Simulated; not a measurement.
An input meant for Pt₃H₄⁺ (charge 1, doublet; atoms displaced at random, 0.03 Å in each coordinate).

```yaml
crystal:
  periodic: [false, false, false]
  atoms:
    - {symbol: Pt, position_ang: [-0.411852, 1.006610, -0.396449]}
    - {symbol: Pt, position_ang: [0.769421, -1.305692, -0.558434]}
    - {symbol: Pt, position_ang: [-1.168388, -1.121902, 0.980523]}
    - {symbol: H, position_ang: [-0.752431, 0.229102, 1.535577]}
    - {symbol: H, position_ang: [0.706005, 1.954635, 0.267394]}
    - {symbol: H, position_ang: [0.883454, -2.838442, -0.376930]}
    - {symbol: H, position_ang: [-0.072770, 2.026721, -1.444867]}
basis:
  gaussian: {orbitals: def2-SVPD}
total_charge: 1
magnetization: {spin_polarized: true, initial_magnetization: 1}
hamiltonian: {xc: {name: HF}}
correlation: {active_space: {window: {electrons: 3, orbitals: 2}}}
scf: {lower_state_search: off}
output: {forces: true}
```

```sh
$ dft run in.yaml --threads 4 --pin off --events-out ev --progress --plain --max-ram 3916MiB
```

**Question.** Predict how the program answers.

**Answer.** The program refused the input.
```
Error: invalid value for `correlation.active_space`: it starts from restricted Hartree–Fock orbitals; set hamiltonian.xc: hf without magnetization.spin_polarized
```

Cost: the run behind this (7 atoms in its input) lasted 0.05 s of wall time on 4 threads of Arm Neoverse V1. The host was shared, so the time is rough. The program was a development build.
